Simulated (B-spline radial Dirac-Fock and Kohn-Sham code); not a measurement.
X-ray form factors of einsteinium in several charge states

Calculated with a B-spline atomic structure program, using configuration-average Dirac-Fock orbitals.

Configurations: Es³⁺ [Rn] 5f10; Es⁴⁺ [Rn] 5f9; Es⁵⁺ [Rn] 5f8; Es⁷⁺ [Rn] 5f6; Es⁸⁺ [Rn] 5f5. The first column is f₀ of Es³⁺, the others are differences from it.

| s (Å⁻¹) | Es³⁺ | Δ Es⁴⁺ | Δ Es⁵⁺ | Δ Es⁷⁺ | Δ Es⁸⁺ |
| --- | --- | --- | --- | --- | --- |
| 0 | 96.000 | -1.000 | -2.000 | -4.000 | -5.000 |
| 0.05 | 95.121 | -0.936 | -1.882 | -3.791 | -4.752 |
| 0.1 | 92.628 | -0.768 | -1.566 | -3.228 | -4.083 |
| 0.15 | 88.904 | -0.551 | -1.153 | -2.472 | -3.175 |
| 0.2 | 84.437 | -0.344 | -0.749 | -1.704 | -2.239 |
| 0.25 | 79.692 | -0.185 | -0.427 | -1.057 | -1.434 |
| 0.3 | 75.018 | -0.083 | -0.210 | -0.588 | -0.834 |
| 0.35 | 70.626 | -0.028 | -0.084 | -0.288 | -0.436 |
| 0.4 | 66.609 | -0.002 | -0.020 | -0.114 | -0.193 |
| 0.45 | 62.981 | +0.008 | +0.010 | -0.017 | -0.051 |
| 0.5 | 59.712 | +0.014 | +0.027 | +0.040 | +0.036 |
| 0.6 | 54.072 | +0.024 | +0.051 | +0.111 | +0.140 |
| 0.7 | 49.357 | +0.031 | +0.066 | +0.148 | +0.193 |
| 0.8 | 45.334 | +0.029 | +0.064 | +0.145 | +0.191 |
| 0.9 | 41.858 | +0.020 | +0.044 | +0.104 | +0.140 |
| 1 | 38.818 | +0.008 | +0.018 | +0.045 | +0.063 |
| 1.1 | 36.125 | -0.003 | -0.006 | -0.010 | -0.010 |
| 1.2 | 33.702 | -0.011 | -0.023 | -0.049 | -0.063 |
| 1.4 | 29.445 | -0.014 | -0.031 | -0.071 | -0.094 |
| 1.6 | 25.775 | -0.008 | -0.019 | -0.046 | -0.062 |
